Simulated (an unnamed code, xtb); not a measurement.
**Ranking isomers of C4H9BeCl**

4 gas-phase structures of C4H9BeCl, found in a search over its isomers (lower ones may exist). Each was relaxed with GFN2-xTB; where two conformers were screened, the lower at r2SCAN-D4/def2-SVP is listed:

A. `CC[C@H](C)[Be][Cl]`, a singlet
B. `CC(C)[CH2][Be][Cl]`, a singlet
C. `CCC[CH2][Be][Cl]`, a singlet
D. `C[C](C)(C)[Be][Cl]`, a singlet

**Question.** Which do you expect lowest at r2SCAN-D4/def2-SVP, and how would the others follow?

**Answer.** Calculated order at r2SCAN-D4/def2-SVP: B (0.000), C (0.085), A (0.197), D (0.231) eV. Less than 1 kcal/mol parts A and D, so the order within that pair means little.

Energies above the lowest of each column, in eV; the last columns are at B3LYP-D3(BJ)/def2-SVP geometries and were run for some of them only (a dash: not run or not comparable):

```
structure  GFN2-xTB  HF/STO-3G  r2SCAN-D4/def2-SVP  B3LYP-D3(BJ)/def2-SVP  CCSD(T)/def2-SVP + ΔMP2/def2-TZVPP
        B     0.000      0.010               0.000                  0.000                               0.000
        C     0.116      0.000               0.085                  0.077                               0.097
        A     0.220      0.125               0.197                  0.165                                   –
        D     0.231      0.219               0.231                      –                                   –
```

Every level run on B puts it lowest or level with the lowest. Flexible structures stand in one conformer each, not always the lowest. Frequencies (B3LYP-D3(BJ)/def2-SVP) were run for B, C alone. ΔMP2 is the change of the MP2 energy from the smaller to the larger basis.

Over these structures GFN2-xTB departs from r2SCAN-D4/def2-SVP by 0.013 eV on average once a common shift is removed. The r2SCAN-D4/def2-SVP energy: about 3.1 s on a shared host (unnamed code).

Hardware for the timed runs behind this: 2 threads of Arm Neoverse V1. The machines were shared with other jobs. The unnamed code was a development build.
